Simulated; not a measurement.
Reactions of FH5O4Si2, SMILES `O[Si](O)(O)O[SiH2]F`.

Computed with an electronic-structure code on PBE0-D4/def2-TZVP structures; ΔE is electronic, products minus reactants. CBS: MP2 limit from def2 TZ/QZ plus the TZ coupled-cluster correction, frozen cores. This one scheme is used for every species, atoms too. Functionals use def2-TZVPP. No spin–orbit coupling; open shells (•) take unrestricted orbitals. Spin–orbit coupling would lower the free atoms: a little for F, O, Si. def2 core potentials past Kr. Bonds to Ga, In, Se, Ti are less sure, by a few kJ/mol each and by 10 to 20 or more in all where they break to atoms, as the def2 sets lack core-valence functions. Scalar relativity is left out up to krypton. One conformer a species, not always the lowest. Close contacts that the SMILES don't draw, and that count in the energies: O···In 2.38 Å in `[CH3][In]([F])[O][Si](O)(O)O`; Ga···O 2.20 Å in `O[Si](O)(O)[O][GaH2]`.

```json
{"reaction": "`O[Si](O)(O)O[SiH2]F` + `CBO` → `CBO[SiH2]F` + orthosilicic acid", "PBE-D4 (kJ/mol)": "24", "HF/CBS(def2) (kJ/mol)": "24"}
{"reaction": "`O[Si](O)(O)O[SiH2]F` + `C[O][Ti]([O]C)([O]C)[O]C` → `C[O][Ti]([O]C)([O]C)[O][Si](O)(O)O` + `CO[SiH2]F`", "PBE-D4 (kJ/mol)": "-7", "HF/CBS(def2) (kJ/mol)": "-2"}
{"reaction": "`O[Si](O)(O)O[SiH2]F` → `O[SiH](O)O[SiH](O)F`", "PBE-D4 (kJ/mol)": "-8", "HF/CBS(def2) (kJ/mol)": "0"}
{"reaction": "`O[Si](O)(O)O[SiH2]F` + `C#CC=C` → `C=C[Si](O)(O)O` + `C#CO[SiH2]F`", "PBE-D4 (kJ/mol)": "210", "HF/CBS(def2) (kJ/mol)": "242"}
{"reaction": "`O[Si](O)(O)O[SiH2]F` + `CO[SiH](C)O` → `CO[SiH](C)O[Si](O)(O)O` + `O[SiH2]F`", "PBE-D4 (kJ/mol)": "-6", "HF/CBS(def2) (kJ/mol)": "-1"}
{"reaction": "`O[Si](O)(O)O[SiH2]F` → orthosilicic acid + `F[SiH]`", "PBE-D4 (kJ/mol)": "313", "HF/CBS(def2) (kJ/mol)": "343"}
{"reaction": "`O[Si](O)(O)O[SiH2]F` + `[CH3][In]([OH])[F]` → `[CH3][In]([F])[O][Si](O)(O)O` + `O[SiH2]F`", "PBE-D4 (kJ/mol)": "-31", "HF/CBS(def2) (kJ/mol)": "-15"}
{"reaction": "`O[Si](O)(O)O[SiH2]F` + `[F][GaH2]` → `F[SiH2]F` + `O[Si](O)(O)[O][GaH2]`", "PBE-D4 (kJ/mol)": "-17", "HF/CBS(def2) (kJ/mol)": "2"}
{"reaction": "`O[Si](O)(O)O[SiH2]F` → F• + 5 H• + 4 O• + 2 Si•", "PBE-D4 (kJ/mol)": "5026", "HF/CBS(def2) (kJ/mol)": "3617"}
{"reaction": "`O[Si](O)(O)O[SiH2]F` + `B[Se]C` → `B[Se][SiH2]F` + `CO[Si](O)(O)O`", "PBE-D4 (kJ/mol)": "121", "HF/CBS(def2) (kJ/mol)": "143"}
```

(1) Give the CCSD(T)/CBS values in the same order. (An estimate is asked.)

Largest T1 diagnostic: 0.021, for `C[O][Ti]([O]C)([O]C)[O]C`.

## Answers

(1) Computed: 23, -9, -6, 232, -5, 332, -40, -24, 5045, 135 kJ/mol.

Wall times of runs on species here (3 to 24 atoms): PBE-D4/def2-TZVPP single point (23 runs), 0.45 to 15 s each on 2 to 11 threads, plus one NVIDIA H100 GPU for 8 of the runs; PBE0-D4/def2-TZVPP single point (23 runs), 0.4 to 20 s each on 2 to 11 threads, plus one NVIDIA H100 GPU for 8 of the runs; PBE0-D4/def2-TZVP relaxation (23 runs), 2.6 s to 4.5 min each on 2 to 11 threads, plus one NVIDIA H100 GPU for 8 of the runs; PBE0-D4/def2-TZVP vibrational analysis (15 runs), 3.7 s to 4.3 min each on 2 to 4 threads, plus one NVIDIA H100 GPU for 2 of the runs. They ran on various AMD EPYC, Arm Neoverse and Intel Xeon processors (where recorded). Some hosts and some GPUs were shared, so the times are rough. The program was a development build.
